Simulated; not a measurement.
Results at the PBE0-D4/def2-TZVP geometry: size of the dipole moment (ωB97M-V/def2-TZVPP) 1.57 D; size of the dipole moment (B3LYP/def2-TZVPP) 1.53 D; LUMO energy (PBE/def2-TZVPP) -0.54 eV.

Question: Which molecule gave them?
A. `C=CN(C)[SiH3]`
B. `C[Si](C)(C)[N]([GeH3])[Si](C)(C)C`
C. `CC(C)(C)N([SiH3])[SiH3]`
D. `BN[SiH2]C`

Answer: C. The others give `BN[SiH2]C`: 1.87, 1.87, -1.05; `C=CN(C)[SiH3]`: 0.90, 0.95, -0.49; `C[Si](C)(C)[N]([GeH3])[Si](C)(C)C`: 0.21, 0.25, -0.28.

B3LYP here is the variant with VWN-RPA as its local correlation; programs differ in this.

Wall-clock times of runs on species here: PBE0-D4/def2-TZVP vibrational analysis (2 runs), 3.8 min each. They ran on 2 to 4 threads of Intel Xeon Platinum 8259CL (where recorded). Some shared hosts; development build.
